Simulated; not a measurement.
All-electron atom: Lu+ in [Xe] 4f14 6s2. Calculated with a radial shooting solver on a logarithmic mesh with Libxc functionals: Dirac Kohn-Sham, PBE, spin-unpolarised, spherical densities, finite nucleus; Fermi nuclear charge, rms radius 5.37 fm.

Normalised radial functions P(r) = r R(r) (large component), r in bohr:

```
   r/bohr * 4f5/2 (the largest magnitude, 1.15, reaches the edge; | marks zero)
  0.00096 *
 0.001515 *
  0.00239 *
 0.003801 *
 0.005997 *
 0.009461 *
  0.01493 *
  0.02355 *
  0.03716 *
  0.05863 |*
  0.09324 |    *
   0.1471 |               *
   0.2321 |                                  *
   0.3662 |                                                     *
   0.5778 |                                                      *
   0.9116 |                                     *
    1.438 |                  *
    2.287 |     *
    3.609 |*
    5.694 *
    8.984 *
```

4f5/2: eigenvalue -19.285 eV, 0 radial nodes, <r> = 0.713 bohr, 90 % of the charge inside 1.23 bohr.

Timing: the run behind this took 0.23 s on one thread (processor not recorded).
